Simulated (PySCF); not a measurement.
[Nd(MeCOO)]2+ at several levels of theory

Computed with PySCF 2.14.0 (density fitting, no spin-orbit coupling) at the geometry relaxed with BP86:

```xyz
8
[Nd(MeCOO)]2+ (singlet in the valence; each metal's 4f electrons, 3 of them, lie in its core potential, out of spins and levels)
Nd    0.0177    0.0000   -0.5703
O     1.0926    0.0000    1.3158
O    -1.1056    0.0000    1.2944
C    -0.0162    0.0000    2.0383
C    -0.0291    0.0000    3.4983
H    -1.0598    0.0000    3.8979
H     0.5501   -0.8811    3.8684
H     0.5501    0.8811    3.8684
```

```
level                                                              basis    state  HOMO (eV)  gap (eV)  charge on Nd1 (e)  population of f-type functions on Nd1 (polarisation alone where 4f lies in the core)  dipole about the centre of mass (D)  largest force component (eV/Å)
 BP86      Nd lcecp-1-SVP with ECP49, O def2-SVP, C def2-SVP, H def2-SVP  singlet     -17.77      4.14               1.79                                                                                  0.06                                 1.82                            0.02
 TPSS                                                           the same  singlet     -17.73      4.25               1.83                                                                                  0.06                                 2.10                            0.35
 BLYP                                                           the same  singlet     -17.53      3.84               1.76                                                                                  0.06                                 1.80                            0.38
TPSSh                                                           the same  singlet     -18.34      5.18               1.87                                                                                  0.06                                 2.39                            0.56
 BP86  Nd lcecp-1-TZVP with ECP49, O def2-TZVP, C def2-TZVP, H def2-TZVP  singlet     -17.68      4.20               1.99                                                                                  0.07                                 1.87                            0.47
```

In the lcecp rows the 4f levels are missing from HOMO and gap, and the state counts the valence alone.

Charges are Mulliken's, which hang on the basis. The relaxation used the grid (50, 194), these runs (75, 302) or, all-electron (x2c bases, spin-free X2C Hamiltonian), (99, 590).

Task: What does CAM-B3LYP with Nd lcecp-1-SVP with ECP49, O def2-SVP, C def2-SVP, H def2-SVP give here?

Result: state singlet, HOMO (eV) -20.55, gap (eV) 8.57, charge on Nd1 (e) 1.89, population of f-type functions on Nd1 (polarisation alone where 4f lies in the core) 0.07, dipole about the centre of mass (D) 2.92, largest force component (eV/Å) 1.24. Time: 11 s on 2 threads of Arm Neoverse N1, with other jobs on the host, from an already converged density.

In the first row's basis the gap widens with exact exchange: 3.8 to 4.3 eV for BLYP, BP86, TPSS (none); 5.2 eV for TPSSh (a fixed share); 8.6 eV for CAM-B3LYP (rising or full at long range).

An lcecp potential fixes the number of 4f electrons, so in runs with it no electron can move into or out of that shell.
